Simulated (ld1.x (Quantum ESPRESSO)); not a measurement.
**Scattering properties, TM semilocal potential for astatine**

- Element: astatine
- Generator: ld1.x (Quantum ESPRESSO) 7.5
- Type: norm-conserving Troullier–Martins (semilocal form)
- Functional: PBEsol
- Relativity: scalar-relativistic
- Frozen core: [Kr] 4d10 4f14
- Valence charge: 25
- Reference configuration: 5s2 5p6 5d10 6s2 6p5
- Partial waves: 5s (bound): rc 1.15 bohr; 5d (bound): rc 1.40 bohr; 5p (bound): rc 1.10 bohr
- Local potential: the p channel
- Core correction: none

Occupied shells without a wave of their own: 6p, 6s. They enter only through the test configuration that unscreens the potential.

The phase is arctan(r·u′/u) with u = r·R(r), unwrapped; energies in Ry, scanned from -16 to 5 Ry. A pole is an energy at which the radial function vanishes at the test radius. The pseudo phase is shifted by a multiple of π to meet the all-electron one at the reference energy, and phase errors are pseudo minus all-electron; the curves can meet again beyond the range given. Levels narrower than the energy grid can be missing from the lists of poles.

```csv
channel,radius (bohr),reference energy (Ry),"poles, all-electron","poles, pseudo",unbroken range about the reference energy with phases within 0.05 rad,phase error 1 Ry above the reference energy (rad)
s,1.55,-13.71,-13.40,-13.40,below -4.5,-0.001
p,1.55,-8.58,-7.82,-7.82,below 0.7,-0.000
d,1.55,-2.91,-0.91,-0.93,the whole range,-0.001
```

The potential misses its own reference levels by up to 4.1 eV, so it is not fit for use.

Phases in the p channel:

```tsv
E (Ry)	all-electron	pseudo
-16.00	1.373	1.373
-15.52	1.367	1.367
-15.04	1.361	1.361
-14.56	1.354	1.354
-14.08	1.346	1.346
-13.60	1.337	1.336
-13.12	1.326	1.325
-12.64	1.312	1.312
-12.16	1.295	1.295
-11.68	1.273	1.272
-11.20	1.242	1.241
-10.72	1.193	1.192
-10.24	1.107	1.106
-9.76	0.906	0.903
-9.28	0.149	0.143
-8.80	-1.099	-1.100
-8.32	-1.444	-1.444
-7.84	-1.567	-1.567
-7.36	-1.630	-1.631
-6.88	-1.671	-1.672
-6.40	-1.701	-1.702
-5.92	-1.725	-1.726
-5.44	-1.746	-1.747
-4.96	-1.764	-1.767
-4.48	-1.783	-1.786
-4.00	-1.801	-1.804
-3.52	-1.820	-1.824
-3.04	-1.840	-1.845
-2.56	-1.862	-1.869
-2.08	-1.887	-1.895
-1.60	-1.914	-1.925
-1.12	-1.946	-1.961
-0.64	-1.985	-2.004
-0.16	-2.031	-2.058
0.32	-2.089	-2.127
0.80	-2.164	-2.217
1.28	-2.261	-2.342
1.76	-2.394	-2.516
2.24	-2.578	-2.760
2.72	-2.826	-3.079
3.20	-3.136	-3.430
3.68	-3.462	-3.739
4.16	-3.746	-3.972
4.64	-3.961	-4.137
```

Cost: the run behind this took 3.3 s of wall time on one thread (processor not recorded).
